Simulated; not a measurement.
`CB(C)[SiH3]` + H₂S → `CB(C)S` + SiH₄ at 400 K and 1 bar (cleavage of the B–Si bond).

Gas-phase electronic energies from the program, PBE0-D4/def2-TZVP geometries. CBS: MP2 limit from def2 TZ/QZ plus the TZ coupled-cluster correction, frozen cores. This one scheme is used for every species. One conformer a species, not always the lowest.

| species | CCSD(T)/CBS energy (Eh) | H − E (kJ/mol) | S (J/(mol·K)) |
| --- | --- | --- | --- |
| `CB(C)[SiH3]` | -395.38582 | 300.2 | 394.9 |
| H₂S | -398.97279 | 53.4 | 215.9 |
| `CB(C)S` | -502.93918 | 259.5 | 360.5 |
| SiH₄ | -291.46306 | 96.9 | 218.6 |

H − E and S are ideal-gas, rigid-rotor, harmonic terms from PBE0-D4/def2-TZVP, for one conformer and one mirror image of each species. 1 Eh = 2625.50 kJ/mol, R = 8.31446 J/(mol·K).

**Question.** By hand: ΔE, ΔH, ΔS and ΔG.

**Answer.** ΔE = (-502.93918) + (-291.46306) − (-395.38582) − (-398.97279) = -0.04363 Eh = -114.6 kJ/mol. Δ(H − E) = 259.5 + 96.9 − 300.2 − 53.4 = 2.8, so ΔH = -111.8 kJ/mol. ΔS = 360.5 + 218.6 − 394.9 − 215.9 = -31.7 J/(mol·K). ΔG = -111.8 − 400 × (-31.7)/1000 = -99.1 kJ/mol.

**Question.** By hand: the equilibrium constant, and the temperature at which ΔG would vanish if ΔH and ΔS stayed fixed.

**Answer.** log₁₀ K = −ΔG/(RT ln 10) = 12.9. ΔG = 0 at ΔH/ΔS = 3527 K, far beyond where these terms or the molecules hold.

ΔH outweighs TΔS. A doubt of 5 kJ/mol in ΔE shifts log₁₀ K by 0.7 here. Other conformers and mirror images would add mixing entropy, several J/(mol·K) or more a flexible species. Modes under 60 cm⁻¹, often nearly free rotors, make the harmonic entropy too high. These are equilibria of isolated gas molecules and say nothing of rates. Largest T1 diagnostic: 0.012 (customary marks: 0.02 for closed shells, 0.045 for open ones).

Wall-clock times of runs on species here (3 to 13 atoms): PBE0-D4/def2-TZVP relaxation (4 runs), 0.6 to 45 s each; PBE0-D4/def2-TZVP vibrational analysis (4 runs), 2.9 s to 2.7 min each. They ran on 2 to 4 threads of Arm Neoverse V2 (where recorded). Some hosts were shared with other jobs. The program was a development build.
